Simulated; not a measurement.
Ionisation ladder of thallium, from Tl to Tl21+. Each ion is in the ground configuration listed by NIST, and IE = E(next ion) - E(this ion). All-electron calculation, non-relativistic Kohn-Sham, PBE, spin-polarised, spherical densities, point nucleus; open shells are filled with parallel spins first (spin-orbit coupling, left out, can overturn this in heavy ions); relativity is left out, which matters for an element this heavy. Program: a radial shooting solver on a logarithmic mesh with Libxc functionals.

species           configuration  E (hartree)  IE, Delta-SCF (eV)  <r> HOMO (bohr)  IE, NIST (eV)       kind  error (eV)
Tl                     [Hg] 6p1  -18965.5600               5.470             3.84          6.108       exp.      -0.638
Tl+                        [Hg]  -18965.3590              17.612             2.69         20.428       exp.      -2.816
Tl2+         [Xe] 4f14 5d10 6s1  -18964.7118              26.454             2.54         29.852       exp.      -3.398
Tl3+             [Xe] 4f14 5d10  -18963.7396              52.806             1.32          51.14       exp.      +1.666
Tl4+              [Xe] 4f14 5d9  -18961.7990              68.164             1.28           62.6       exp.      +5.564
Tl5+              [Xe] 4f14 5d8  -18959.2940              84.251             1.25             80     theory      +4.251
Tl6+              [Xe] 4f14 5d7  -18956.1978              100.96             1.22             98     theory        +3.1
Tl7+              [Xe] 4f14 5d6  -18952.4876              118.21             1.19            116     theory        +2.2
Tl8+              [Xe] 4f14 5d5  -18948.1436              141.31             1.16            135     theory        +6.3
Tl9+              [Xe] 4f14 5d4  -18942.9504              160.24             1.14            158     theory        +2.2
Tl10+             [Xe] 4f14 5d3  -18937.0618              179.62             1.12            177     theory        +2.6
Tl11+             [Xe] 4f14 5d2  -18930.4608              199.42             1.10            198     theory        +1.4
Tl12+             [Xe] 4f14 5d1  -18923.1324              219.56             1.08            218  semi-emp.        +1.3
Tl13+                 [Xe] 4f14  -18915.0635              304.03            0.954            307  semi-emp.        -2.9
Tl14+    [Kr] 4d10 4f14 5s2 5p5  -18903.8907              326.76            0.943            340     theory       -13.2
Tl15+    [Kr] 4d10 4f14 5s2 5p4  -18891.8826              349.57            0.933            366     theory       -16.4
Tl16+    [Kr] 4d10 4f14 5s2 5p3  -18879.0361              378.52            0.922            392     theory       -13.5
Tl17+    [Kr] 4d10 4f14 5s2 5p2  -18865.1257              402.37            0.912            439     theory       -36.6
Tl18+    [Kr] 4d10 4f14 5s2 5p1  -18850.3388              426.26            0.903            467     theory       -40.7
Tl19+        [Kr] 4d10 4f14 5s2  -18834.6739              570.06            0.863            520     theory       +50.1
Tl20+        [Kr] 4d10 4f13 5s2  -18813.7246              521.38            0.850            570     theory       -48.6
Tl21+        [Kr] 4d10 4f13 5s1  -18794.5643              549.85            0.842            600     theory       -50.2

Reference values: NIST Atomic Spectra Database (exp. = measured, semi-emp. = semi-empirical, theory = theoretical value adopted there). Errors are taken from the NIST values before rounding. The ionisation energy per charge of the ion left behind rises most, in proportion, at Tl+ ([Hg]), from 5.470 to 8.806 eV. Against the entries that are not theoretical the mean signed error is -3.4 % and the largest -13.8 %. Relativity is left out here, which matters for elements this heavy. Open shells are spherical and high-spin; term and fine-structure splittings are not resolved. Where the value falls from one ion to the next, the NIST configurations are not the lowest of this model.

Timing: 23 timed runs behind this needed 0.17 to 3.5 s of wall time each (median 0.22 s), on one thread (processor not recorded).
